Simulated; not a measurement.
Program: an electronic-structure code.

Input file:

```yaml
crystal:
  periodic: [false, false, false]
  atoms:
    - { symbol: B, position_ang: [0.106292, -0.578855, -0.220938] }
    - { symbol: O, position_ang: [-0.061195, -0.313122, 1.117997] }
    - { symbol: H, position_ang: [-0.227155, 0.639706, 1.25795] }
    - { symbol: "N", position_ang: [0.75197, -1.78963, -0.590149] }
    - { symbol: H, position_ang: [1.065094, -2.435891, 0.118925] }
    - { symbol: H, position_ang: [0.759648, -2.168682, -1.522018] }
    - { symbol: "N", position_ang: [-0.290702, 0.395925, -1.226845] }
    - { symbol: H, position_ang: [-1.153297, 0.897852, -1.048685] }
    - { symbol: H, position_ang: [-0.242228, 0.125895, -2.200629] }
    - { symbol: "N", position_ang: [0.205706, 2.552466, 0.834068] }
    - { symbol: H, position_ang: [0.912679, 2.912807, 1.47835] }
    - { symbol: Si, position_ang: [-1.033697, 3.687937, 0.334936] }
    - { symbol: H, position_ang: [-0.660777, 4.572107, -0.820043] }
    - { symbol: H, position_ang: [-2.247369, 2.927563, -0.072289] }
    - { symbol: H, position_ang: [-1.366654, 4.545172, 1.513617] }
    - { symbol: H, position_ang: [0.662283, 2.069848, 0.050151] }
basis:
  gaussian: { orbitals: "6-31G*" }
hamiltonian:
  xc: r2scanh
  dispersion: d4
neb:
  order_check: false
  images: 5
  f_tol: 0.05
  max_iterations: 8
  final_atoms:
    - { symbol: B, position_ang: [0.106292, -0.578855, -0.220938] }
    - { symbol: O, position_ang: [-0.061195, -0.313122, 1.117997] }
    - { symbol: H, position_ang: [-0.227155, 0.639706, 1.25795] }
    - { symbol: "N", position_ang: [0.75197, -1.78963, -0.590149] }
    - { symbol: H, position_ang: [1.065094, -2.435891, 0.118925] }
    - { symbol: H, position_ang: [0.759648, -2.168682, -1.522018] }
    - { symbol: "N", position_ang: [-0.290702, 0.395925, -1.226845] }
    - { symbol: H, position_ang: [-1.153297, 0.897852, -1.048685] }
    - { symbol: H, position_ang: [-0.242228, 0.125895, -2.200629] }
    - { symbol: "N", position_ang: [0.205706, 2.552466, 0.834068] }
    - { symbol: H, position_ang: [0.912679, 2.912807, 1.47835] }
    - { symbol: Si, position_ang: [-1.033697, 3.687937, 0.334936] }
    - { symbol: H, position_ang: [-0.660777, 4.572107, -0.820043] }
    - { symbol: H, position_ang: [-2.247369, 2.927563, -0.072289] }
    - { symbol: H, position_ang: [-1.366654, 4.545172, 1.513617] }
    - { symbol: H, position_ang: [0.662283, 2.069848, 0.050151] }
  initial_path: idpp
```

Command:

```bash
$ dft run input.yaml --threads 4 --pin off --max-ram 5120MiB --backend cpu --events-out ev --progress --plain --runs-dir out
```

Problem. What does the program answer?

Solution. The program refused the input.

```
Error: invalid value for `neb.final_atoms`: is identical to crystal.atoms — the two endpoints must differ for a path to exist
```

The r2SCANh-D4/6-31G* path search behind this (16 atoms in its input) lasted 0.02 s of wall time on 4 threads of Arm Neoverse V2. The host was shared, and the program was a development build.
